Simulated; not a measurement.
Reactions of CH4Cl2OSTi (`C[S][Ti]([OH])([Cl])[Cl]`).

Program: an electronic-structure code. Geometries: PBE0-D4/def2-TZVP. ΔE: electronic, gas phase. CBS: MP2 limit from def2 TZ/QZ plus the TZ coupled-cluster correction, frozen cores. This one scheme is used for every species. DFT in def2-TZVPP. For Ti outer-core shells are correlated without core-valence functions, which leaves a few kJ/mol of doubt a bond. Scalar relativity is left out up to krypton. Each species was taken in one conformer, which may not be the lowest.

| reaction | HF/CBS(def2) (kJ/mol) | CCSD/CBS(def2) (kJ/mol) | ωB97M-V (kJ/mol) | CCSD(T)/CBS(def2) (kJ/mol) |
| --- | --- | --- | --- | --- |
| `C[S][Ti]([OH])([Cl])[Cl]` + HCl → `C[S][Ti]([Cl])([Cl])[Cl]` + H₂O | -8 | -17 | -13 | -23 |
| `C[S][Ti]([OH])([Cl])[Cl]` + `O[SiH](F)S` → `CO[SiH](F)S` + `[OH][Ti]([SH])([Cl])[Cl]` | 31 | 51 | 48 | 55 |
| `C[S][Ti]([OH])([Cl])[Cl]` + `C=CC` → `C=CCC` + `[OH][Ti]([SH])([Cl])[Cl]` | -16 | -8 | -7 | -5 |
| `C[S][Ti]([OH])([Cl])[Cl]` + CH₄ → `[CH3][Ti]([OH])([Cl])[Cl]` + CH₃SH | 97 | 110 | 119 | 128 |

Largest T1 diagnostic: 0.026, for `C[S][Ti]([Cl])([Cl])[Cl]`, so its coupled-cluster energy is less sure.

Wall-clock times of runs on species here: PBE0-D4/def2-TZVP vibrational analysis (11 runs), 0.8 s to 2.4 min each. They ran on 2 to 8 threads of various Arm Neoverse and Intel Xeon processors (where recorded). Some shared hosts; development build.
